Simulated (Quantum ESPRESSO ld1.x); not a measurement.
The numbers below are computed, except where a source is named.
Question: Rn XI, 76 electrons, occupied as [Xe] 4f14 5d6 6s2 (not the ground configuration). Level of theory: Dirac Kohn-Sham, BLYP, spin-unpolarised, spherical densities, point nucleus; open shells are shared between the two j in proportion to 2j + 1 (ld1.x of Quantum ESPRESSO 7.5). Some entries of the table are withheld. Estimate them.

| orbital | occ. | eigenvalue (eV) | <r^2> (bohr^2) |
|---|---|---|---|
| 1s1/2 | 2 | -98634.7 | 0.0003148 |
| 2s1/2 | 2 | -18082.3 | 0.004691 |
| 2p1/2 | 2 | -17400.1 | 0.003277 |
| 2p3/2 | 4 | -14647.5 | 0.004451 |
| 3s1/2 | 2 | (1) | (2) |
| 3p1/2 | 2 | -4251.70 | 0.02746 |
| 3p3/2 | 4 | -3628.92 | 0.03370 |
| 3d3/2 | 4 | -3130.20 | (3) |
| 3d5/2 | 6 | -2999.83 | (4) |
| 4s1/2 | 2 | -1212.91 | 0.1433 |
| 4p1/2 | 2 | -1077.11 | 0.1443 |
| 4p3/2 | 4 | -920.251 | 0.1738 |
| 4d3/2 | 4 | -701.011 | 0.1770 |
| 4d5/2 | 6 | -671.753 | 0.1867 |
| 4f5/2 | 6 | -385.379 | 0.1911 |
| 4f7/2 | 8 | -378.270 | 0.1963 |
| 5s1/2 | 2 | -360.552 | 0.6387 |
| 5p1/2 | 2 | -310.261 | 0.7028 |
| 5p3/2 | 4 | -275.151 | 0.8378 |
| 5d3/2 | 2.4 | (5) | 1.068 |
| 5d5/2 | 3.6 | (6) | 1.120 |
| 6s1/2 | 2 | -150.014 | 2.512 |

Answer: 
(1) 3s1/2 eigenvalue (eV): -4560.13
(2) 3s1/2 <r^2> (bohr^2): 0.03035
(3) 3d3/2 <r^2> (bohr^2): 0.02552
(4) 3d5/2 <r^2> (bohr^2): 0.02720
(5) 5d3/2 eigenvalue (eV): -200.463
(6) 5d5/2 eigenvalue (eV): -195.060

The calculation behind this needed 0.78 s (wall time) on one thread of Intel Xeon at 2.6 GHz. The host was shared with other jobs.
